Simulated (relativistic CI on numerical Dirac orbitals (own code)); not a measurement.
# Fm3+: 5d photoemission

Computed with this model: Dirac-Coulomb-Breit CI, KLI orbitals optimised for each configuration, model QED (radiative potential, 1s self-energy scaled to tabulated hydrogen-like ionisation energies), valence Slater integrals scaled by 0.8, multiplet model of photoemission in the sudden approximation; configurations [Rn] 5f11 → [Xe] 4f14 5d9 5f11 6s2 6p6; 300 K; Lorentzian 0.8 eV and Gaussian 0.6 eV FWHM. Energies are those of the free ion, without screening or charge transfer. The energies are binding energies and can lie tens of eV above those of solids. S is read from ⟨S²⟩ = S(S + 1).

Computed curve for free ion, scaled to 100 at the maximum (points under 2 are left out and the grid is thinned):

| Energy (eV) | Intensity |
| --- | --- |
| 165.7 | 2.0 |
| 166.6 | 3.0 |
| 167.6 | 5.4 |
| 168.5 | 12.3 |
| 169.4 | 54.6 |
| 170.4 | 85.5 |
| 171.3 | 88.6 |
| 172.2 | 36.5 |
| 173.1 | 40.5 |
| 174.1 | 24.1 |
| 175.0 | 23.1 |
| 175.9 | 23.7 |
| 176.9 | 42.2 |
| 177.8 | 34.5 |
| 178.7 | 17.6 |
| 179.7 | 18.0 |
| 180.6 | 39.0 |
| 181.5 | 43.4 |
| 182.5 | 28.4 |
| 183.4 | 36.0 |
| 184.3 | 15.7 |
| 185.2 | 15.5 |
| 186.2 | 14.9 |
| 187.1 | 5.3 |
| 188.0 | 3.2 |
| 189.0 | 3.3 |
| 189.9 | 4.5 |
| 190.8 | 9.7 |
| 191.8 | 35.8 |
| 192.7 | 75.6 |
| 193.6 | 32.9 |
| 194.6 | 15.7 |
| 195.5 | 37.6 |
| 196.4 | 31.6 |
| 197.3 | 19.6 |
| 198.3 | 56.5 |
| 199.2 | 13.9 |
| 200.1 | 4.8 |
| 201.1 | 3.4 |
| 202.0 | 2.1 |

The ground state has S = 1.42, and the centroid lies at 181.90 eV.
